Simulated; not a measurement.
`[Cl][Al]1[CH2][SiH2]1`. Charge 0, multiplicity 1.

Cartesian coordinates in Å:
```
Cl -3.174 -1.270 0.702
Al -1.287 -0.423 0.425
C 0.225 -0.461 -0.778
Si 0.644 0.840 0.600
H 0.341 -0.198 -1.828
H 0.777 -1.392 -0.582
H 1.905 0.668 1.373
H 0.569 2.236 0.088
```

(1) What are the harmonic wavenumbers in cm⁻¹ at PBE0-D4/def2-TZVP (finite differences of forces, unscaled)? (Estimate.)

(2) Is this a minimum?

(3) Give the ideal-gas thermochemistry at 298.15 K and 1 bar (rigid rotor, harmonic oscillator; point group C1, symmetry number 1).

(4) And at 400, 500, 600, 800 and 1000 K?

## Answers

(1) The program gave: 101, 134, 195, 330, 382, 480, 573, 597, 671, 775, 849, 862, 927, 1342, 2196, 2214, 3031, 3150.

(2) Yes, all 18 modes are real.

(3) Zero-point energy 112.5 kJ/mol; H(298) − E = 132.0 kJ/mol; entropy 336.4 J/(mol·K), of which translation 167.1, rotation 112.8, vibration 56.5; G(298) − E = 31.7 kJ/mol.

(4) 
```
T (K)  H − E (kJ/mol)  S (J/mol/K)  G − E (kJ/mol)
  400           142.9        367.6            -4.2
  500           154.8        394.2           -42.3
  600           167.6        417.6           -82.9
  800           195.4        457.4          -170.5
 1000           225.1        490.5          -265.4
```

Wall-clock times of runs on this molecule (8 atoms): PBE0-D4/def2-TZVP relaxation, 63 s; PBE0-D4/def2-TZVP vibrational analysis, 2.4 min. They ran on 2 threads of Arm Neoverse V1. The hosts were shared, and the program was a development build.
